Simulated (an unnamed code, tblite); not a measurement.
Cost and result up the ladder for C18H24, a nanocrystal cut from hexagonal diamond (42 atoms). Charge 0, multiplicity 1. Geometry: r2SCAN-D4/def2-SVP.

```xyz
42

C    -2.516   -1.139    1.190
C    -2.916   -0.695   -0.241
C    -1.035   -0.832    1.430
C    -0.166   -1.580    0.406
C    -1.701   -0.092   -0.952
C    -0.571   -1.130   -1.043
C     1.327   -1.286    0.628
C     2.173   -2.040   -0.401
C     0.661   -0.545   -1.753
C     1.773   -1.594   -1.832
C    -0.775    0.675    1.278
C    -1.181    1.126   -0.171
C     0.707    1.007    1.514
C     1.549    0.229    0.489
C     0.041    1.748   -0.867
C     1.143    0.680   -0.960
C     0.943    2.512    1.357
C     0.542    2.957   -0.073
H    -2.694   -2.219    1.333
H    -3.125   -0.620    1.949
H    -3.296   -1.549   -0.827
H    -3.730    0.049   -0.210
H    -0.746   -1.148    2.449
H    -0.335   -2.667    0.523
H    -1.982    0.226   -1.973
H    -0.933   -2.001   -1.619
H     1.609   -1.600    1.650
H     2.027   -3.126   -0.271
H     3.242   -1.845   -0.212
H     0.372   -0.225   -2.772
H     1.425   -2.454   -2.430
H     2.639   -1.171   -2.369
H    -1.384    1.218    2.024
H    -1.984    1.884   -0.118
H     0.992    0.686    2.533
H     2.617    0.450    0.666
H    -0.246    2.061   -1.888
H     2.018    1.116   -1.476
H     0.359    3.056    2.118
H     2.004    2.740    1.558
H    -0.247    3.727   -0.040
H     1.399    3.412   -0.599
```

The unnamed code on 2 threads of AMD EPYC 7R13 on a shared host and a share (18 GiB) of an NVIDIA H100 80GB HBM3; xTB runs through tblite. Times are rough, summed over both states, and most runs start from the orbitals of an earlier one. PBE0-D4/def2-TZVP serves as the yardstick here, not as an exact answer. The other state is a doublet.

The xTB rows come from tblite. Single mean-field runs in def2-TZVP are fitted with def2-universal-jkfit.

Run but left out: PBE-D4/def2-TZVP (charge +1 doublet: an occupied level 0.00 eV above an empty one).

Raw xTB energies of ions are shifted by several eV.

```csv
level,functions,wall time,vertical IE (eV),difference from PBE0-D4/def2-TZVP (eV)
GFN2-xTB,96,-,12.34,3.86
GFN1-xTB,120,-,13.53,5.05
BHLYP-D4/def2-TZVP,702,33 s,8.97,0.50
PBE0-D4/def2-TZVP,702,34 s,8.47,0.00
```
